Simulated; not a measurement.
Results of a calculation; reference values are marked as such.
Exchange energies: the exact (Fock) value of the Kohn-Sham orbitals and density-functional approximations, in hartree. Species: Be [He] 2s2; Am [Rn] 5f7 7s2; Sn4+ [Kr] 4d10; Am [Rn] 5f7 7s2. Code: a radial shooting solver on a logarithmic mesh with Libxc functionals. Model: non-relativistic Kohn-Sham, exchange-only LDA, spin-polarised, spherical densities, point nucleus. Every spin shell is full or empty, so the densities are truly spherical. Functionals are evaluated on that one density, not self-consistently.

| functional | Be | Am | Sn4+ | Am |
|---|---|---|---|---|
| exact | -2.62267 | -454.566 | -157.643 | -454.566 |
| LDA | -2.2778 | -438.63 | -149.90 | -438.63 |
| B88 | -2.6188 | -454.88 | -157.62 | -454.88 |
| PBEsol | -2.4820 | -447.00 | -154.00 | -447.00 |
| revPBE | -2.6314 | -453.44 | -157.14 | -453.44 |
| RPBE | -2.6410 | -453.57 | -157.22 | -453.57 |
| PW91 | -2.6068 | -454.81 | -157.56 | -454.81 |
| OPTX | -2.6238 | -464.12 | -159.57 | -464.12 |
| SCAN | -2.6182 | -454.65 | -157.88 | -454.65 |
| r2SCAN | -2.6169 | -453.58 | -157.46 | -453.58 |
| TASK | -2.5684 | -446.81 | -154.16 | -446.81 |

Run times: 4 timed runs behind this took 0.06 to 0.28 s of wall time each, on one thread (processor not recorded).
